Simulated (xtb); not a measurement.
HCl$_{3}$Ge, charge -1, doublet, geometry from GFN2-xTB (a state made from the parent by changing its charge; the spin is typed, not shown lowest).

xtb was given this input:
```
$ xtb mol.xyz --gfn 2 --chrg -1 --uhf 1 --gbsa chcl3 --json

# file mol.xyz
5

Ge     0.18961606     0.14465705     0.11687467
Cl    -0.81013033     2.36575078    -0.06066118
Cl     2.01410151    -1.47877166     0.11574629
Cl    -1.55983724    -1.16332174    -0.38022513
H     -0.01799083     0.06879887     1.78739072
```

What does this run give for the partial charges in atom order, total energy?


```yaml
partial_charges_in_atom_order: Ge1 0.38, Cl2 -0.45, Cl3 -0.45, Cl4 -0.33, H5 -0.14
total_energy: -16.5345 Eh
```
